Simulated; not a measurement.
The same bond dissociation along the group B, Al, Ga.

Computed with an electronic-structure code on PBE0-D4/def2-TZVP structures; ΔE is electronic, products minus reactants. CBS: MP2 limit from def2 TZ/QZ plus the TZ coupled-cluster correction, frozen cores. This one scheme is used for every species. Open shells (•) are unrestricted, without spin–orbit coupling. For Ga outer-core shells are correlated without core-valence functions, which leaves a few kJ/mol of doubt a bond. Scalar relativity is left out up to krypton. One conformer a species, not always the lowest.

```tsv
reaction	CCSD(T)/CBS(def2) (kJ/mol)
`COB(F)F` → `F[B]F`• + `C[O]`•	?
`C[O][Al]([F])[F]` → `[F][Al][F]`• + `C[O]`•	501
`C[O][Ga]([F])[F]` → `[F][Ga][F]`• + `C[O]`•	400
```

Problem. Fill in the missing values. (Best estimate.)

Solution. Computed: `COB(F)F` → `F[B]F`• + `C[O]`•: +606.9 kJ/mol.

Largest T1 diagnostic: 0.019, for `C[O]`•.

Wall-clock times of runs on species here (3 to 8 atoms): PBE0-D4/def2-TZVP vibrational analysis (7 runs), 5.5 s to 5.2 min each; PBE0-D4/def2-TZVP relaxation (7 runs), 5.5 s to 2 min each. They ran on 2 to 4 threads (processor not recorded). The program was a development build.
